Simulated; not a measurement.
Consider the ligand exchange at the Si–C bond: `ClC[SiH2]Br` + `C=N` → `C=N[SiH2]Br` + `CCl`.

Computed with an electronic-structure code on PBE0-D4/def2-TZVP structures; ΔE is electronic, products minus reactants. CCSD(T)/CBS adds triple-zeta CCSD(T) − MP2 to the extrapolated MP2 energy (def2 sets, frozen cores). This one scheme is used for every species. Functionals use def2-TZVPP. For Br outer-core shells are correlated without core-valence functions, which leaves a few kJ/mol of doubt a bond. Scalar relativity is left out up to krypton. Each species was taken in one conformer, which may not be the lowest.

`ClC[SiH2]Br`:

Cartesian coordinates in Å:
```
Cl -0.802 1.246 1.676
C -0.888 -0.029 0.438
Si 0.663 -0.040 -0.618
Br 2.407 -0.608 0.622
H -1.032 -0.984 0.945
H -1.764 0.166 -0.184
H 0.512 -1.055 -1.690
H 0.903 1.304 -1.188
```

`C=N`:

Cartesian coordinates in Å:
```
C -0.025 -0.042 -0.387
N 0.619 -0.006 0.696
H -1.108 0.101 -0.477
H 0.516 -0.228 -1.316
H -0.002 0.175 1.485
```

`C=N[SiH2]Br`:

```xyz
8

C    -0.820   -0.341    1.265
N     0.170   -0.666    0.558
Si    0.705    0.275   -0.797
Br    0.430   -0.940   -2.627
H    -1.438    0.555    1.094
H    -1.117   -0.965    2.115
H    -0.078    1.529   -0.968
H     2.148    0.554   -0.640
```

`CCl`:

Z-matrix (Å, degrees):
```
C
Cl 1 1.773
H 1 1.088 2 108.6
H 1 1.087 2 108.7 3 -120.0
H 1 1.088 2 108.7 3 120.0
```

Q: Is it downhill or uphill in electronic energy at CCSD(T)/CBS, and by how much? (Estimate.)

A: Computed: Downhill: ΔE = -45.9 kJ/mol.

Q: What do these levels give: ωB97X-V, B2PLYP, HF/def2-TZVPP, MP2/def2-TZVPP, HF/def2-QZVPP, HF/CBS(def2)? (Estimate.)

A: Computed: ωB97X-V -46.9, B2PLYP -52.3, HF/def2-TZVPP -61.3, MP2/def2-TZVPP -49.2, HF/def2-QZVPP -62.3, HF/CBS(def2) -62.4 kJ/mol.

Largest T1 diagnostic among the species: 0.012.

In def2-TZVPP, CCSD(T) changes the Hartree–Fock value by +15.6 kJ/mol (the triples alone add +1.2 kJ/mol) and MP2 changes it by +12.1 kJ/mol.

Wall-clock times of runs on species here (5 to 8 atoms): PBE0-D4/def2-TZVPP single point (4 runs), 0.8 to 3.2 s each on 2 to 4 threads; wB97X-V/def2-TZVPP single point (4 runs), 3 to 7.5 s each on 2 to 4 threads; PBE0-D4/def2-TZVP relaxation (4 runs), 6.5 to 23 s each on 2 to 4 threads; PBE0-D4/def2-TZVP vibrational analysis (3 runs), 11 to 72 s each on 2 to 4 threads; CCSD(T)/def2-QZVPP single point (2 runs), 21 to 28 s each on 2 threads; CCSD(T)/def2-TZVPP single point (4 runs), 2.5 to 99 s each on 2 to 4 threads. They ran on Arm Neoverse V1 or Arm Neoverse V2 (where recorded). Some hosts were shared, and the program was a development build.
